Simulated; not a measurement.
```yaml
crystal:
  periodic: [false, false, false]
  atoms:
    - {symbol: W, position_ang: [0.013187, 0.012574, -1.337472]}
    - {symbol: N, position_ang: [0.006548, 0.001827, 0.384102]}
    - {symbol: C, position_ang: [-0.013993, -0.014824, 1.796707]}
    - {symbol: H, position_ang: [-1.052618, 0.130613, 2.165479]}
    - {symbol: H, position_ang: [0.365398, -0.989094, 2.174214]}
    - {symbol: H, position_ang: [0.625904, 0.799186, 2.200788]}
    - {symbol: Cl, position_ang: [2.290407, 0.021740, -1.845715]}
    - {symbol: Cl, position_ang: [0.007500, 2.291562, -1.836910]}
    - {symbol: Cl, position_ang: [-2.263414, 0.008273, -1.845297]}
    - {symbol: Cl, position_ang: [0.021082, -2.261847, -1.855885]}
basis:
  gaussian: {orbitals: def2-mTZVP}
hamiltonian: {xc: {name: revPBE0}, dispersion: d3bjatm}
output: {forces: true}
```

```sh
$ dft run in.yaml --threads 4 --pin off --events-out ev --progress --plain --max-ram 4787MiB
```

Output, abridged:

```
Functional definition: revPBE0
1589 factors; integrals over basis functions are off by at most 1.2e-3 eV
mean field evaluation 1: about -54476.4649 eV, gradient 8.1e1 eV
mean field evaluation 2: about -54250.0099 eV, gradient 3.0e2 eV
mean field evaluation 4: about -54489.6513 eV, gradient 1.7e1 eV
mean field evaluation 8: about -54490.3586 eV, gradient 5.9e-1 eV
mean field evaluation 16: about -54490.6134 eV, gradient 6.4e-4 eV
mean field -54490.61342800 eV, -2002.4931084145 hartree, gradient 3.7e-5 eV, S^2 0.000000; 0 other end points of the search recorded, 0 dependent functions left out
reference -54490.61347366 eV, -2002.4931100924 hartree; 49, 49 occupied and 122, 122 virtual orbitals, 1589 factors
Total energy: -54491.46261917 eV, -2002.5243156147 hartree
Atom 0 at     0.013187     0.012574    -1.337472 Å, force    -0.001179    -0.007114     1.249529 eV/Å
Atom 1 at     0.006548     0.001827     0.384102 Å, force     0.004571     0.007678    -1.197188 eV/Å
Atom 2 at    -0.013993    -0.014824     1.796707 Å, force    -0.013658    -0.009376     0.644073 eV/Å
Atom 3 at    -1.052618     0.130613     2.165479 Å, force     0.508981    -0.069312    -0.249758 eV/Å
Atom 4 at     0.365398    -0.989094     2.174214 Å, force    -0.182746     0.477471    -0.254693 eV/Å
Atom 5 at     0.625904     0.799186     2.200788 Å, force    -0.310735    -0.397010    -0.268603 eV/Å
Atom 6 at     2.290407     0.021740    -1.845715 Å, force    -0.118259    -0.000397     0.020591 eV/Å
Atom 7 at     0.007500     2.291562    -1.836910 Å, force    -0.000820    -0.118887     0.019777 eV/Å
Atom 8 at    -2.263414     0.008273    -1.845297 Å, force     0.115619     0.000033     0.017468 eV/Å
Atom 9 at     0.021082    -2.261847    -1.855885 Å, force    -0.001775     0.116915     0.018803 eV/Å
Dipole moment:    -0.009885    -0.008632     0.892995 e Å
```

Run time 6.5 s (4 threads of Arm Neoverse V1 on a shared host), peak host memory 0.58 GiB.

In the def2 sets W takes a core potential; there is no spin–orbit coupling. The restricted singlet is unstable towards broken spin symmetry in Hartree–Fock (as tested in another run); at RKS revPBE0-D3(BJ)-ATM/def2-mTZVP this wasn't settled.
